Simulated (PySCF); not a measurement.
Species: C₅H₁₂Si.
Geometry (PBE0-D3(BJ)/def2-SVP, Å), atoms numbered from 1 in this order:
```
atom  x, y, z in Å
C1    -2.6006   -0.5480   -0.1706
C2    -1.1830   -0.5404   -0.6547
C3    -0.2334    0.3015   -0.2136
C4    -0.5369    1.3427    0.8316
C5     1.1791    0.2348   -0.7210
Si6    2.3292   -0.6679    0.4847
H7    -3.0795    0.4399   -0.2808
H8    -2.6689   -0.8095    0.9004
H9    -3.2131   -1.2739   -0.7230
H10   -0.9065   -1.2736   -1.4210
H11   -1.1774    2.1405    0.4178
H12    0.3765    1.8202    1.2144
H13   -1.0779    0.9172    1.6916
H14    1.5864    1.2470   -0.8908
H15    1.2306   -0.2988   -1.6842
H16    3.7374   -0.6604   -0.0238
H17    2.3132   -0.0092    1.8279
H18    1.8817   -2.0847    0.6457
```

Level of theory: core-valence-separated Tamm–Dancoff BHandHLYP/aug-pcX-1 (pcseg-1 on H, def2-SVPD on Si) in PySCF, non-relativistic, gas phase, PBE0-D3(BJ)/def2-SVP geometry. BHandHLYP without relativity tends to put these K edges a few eV too low, so spacings mean more than positions.

Q: List the carbon K-edge absorption lines.

A: 
```json
{"E (eV)": "282.87", "f": "0.0552", "core hole on": "C2", "main final orbital": "LUMO+3 (43 %)", "polarisation": "normal to the local trigonal plane"}
{"E (eV)": "283.10", "f": "0.0624", "core hole on": "C3", "main final orbital": "LUMO+3 (49 %)", "polarisation": "normal to the local trigonal plane"}
{"E (eV)": "285.35", "f": "0.0100", "core hole on": "C5", "main final orbital": "LUMO+1 (40 %)", "polarisation": "–"}
{"E (eV)": "285.37", "f": "0.0066", "core hole on": "C1", "main final orbital": "LUMO (48 %)", "polarisation": "–"}
{"E (eV)": "285.45", "f": "0.0067", "core hole on": "C4", "main final orbital": "LUMO (65 %)", "polarisation": "–"}
{"E (eV)": "285.52", "f": "0.0155", "core hole on": "C2", "main final orbital": "LUMO (38 %)", "polarisation": "in the local trigonal plane"}
{"E (eV)": "285.61", "f": "0.0051", "core hole on": "C1", "main final orbital": "LUMO+3 (44 %)", "polarisation": "–"}
{"E (eV)": "285.64", "f": "0.0129", "core hole on": "C4 + C5", "main final orbital": "LUMO+3 (2 roots, f summed)", "polarisation": "–"}
{"E (eV)": "285.96", "f": "0.0302", "core hole on": "C5", "main final orbital": "spread", "polarisation": "–"}
{"E (eV)": "286.00", "f": "0.0279", "core hole on": "C1", "main final orbital": "spread", "polarisation": "–"}
{"E (eV)": "286.13", "f": "0.0285", "core hole on": "C4", "main final orbital": "LUMO+1 (30 %)", "polarisation": "–"}
{"E (eV)": "286.27", "f": "0.0284", "core hole on": "C5", "main final orbital": "spread", "polarisation": "–"}
{"E (eV)": "286.28", "f": "0.0035", "core hole on": "C2", "main final orbital": "LUMO+1 (37 %)", "polarisation": "in the local trigonal plane"}
{"E (eV)": "286.32", "f": "0.0250", "core hole on": "C1", "main final orbital": "spread", "polarisation": "–"}
{"E (eV)": "286.47", "f": "0.0250", "core hole on": "C4", "main final orbital": "LUMO+4 (43 %)", "polarisation": "–"}
{"E (eV)": "286.48", "f": "0.0008", "core hole on": "C3", "main final orbital": "LUMO (81 %)", "polarisation": "–"}
{"E (eV)": "286.67", "f": "0.0016", "core hole on": "C2", "main final orbital": "LUMO+1 (51 %)", "polarisation": "mixed"}
{"E (eV)": "286.75", "f": "0.0014", "core hole on": "C1", "main final orbital": "LUMO+1 (34 %)", "polarisation": "–"}
{"E (eV)": "286.81", "f": "0.0020", "core hole on": "C5", "main final orbital": "LUMO (46 %)", "polarisation": "–"}
{"E (eV)": "286.89", "f": "0.0031", "core hole on": "C2", "main final orbital": "spread", "polarisation": "normal to the local trigonal plane"}
{"E (eV)": "286.92", "f": "0.0013", "core hole on": "C4", "main final orbital": "spread", "polarisation": "–"}
{"E (eV)": "286.97", "f": "0.0030", "core hole on": "C5", "main final orbital": "LUMO+6 (30 %)", "polarisation": "–"}
```

The first line with a tenth or more of the strongest one's intensity is at 282.87 eV (f = 0.055), with the hole on C2 (alkene CH carbon), polarised normal to the local trigonal plane: a 1s→π* resonance. The strongest listed is at 283.10 eV (f = 0.062; C3, 1s→π*).

Roots within 0.03 eV whose holes lie on the same, on equivalent or on shared atoms are summed into one line, and the highest roots are left out, as the search may have cut off their partners. Final orbitals are the ground state's empty Kohn–Sham orbitals. A dash: too weak, shared between unlike atoms, or no plane or axis to refer to.

Q: What length of transition dipole belongs to the line at 285.52 eV?

A: From f = (2/3) ΔE |μ|² in atomic units, with ΔE = 10.493 Eh and f = 0.0155: |μ| = 0.047 au = 0.12 D.

The ionisation thresholds weren't computed; near and above them a finite basis only mimics Rydberg series and continuum.

Time: 56 s wall; peak memory 0.98 GiB. Hardware: one thread of an Intel Xeon at 2.50 GHz, no GPU, shared host with 64 logical CPUs at a one-minute load of 55.

One conformer stands for the species.
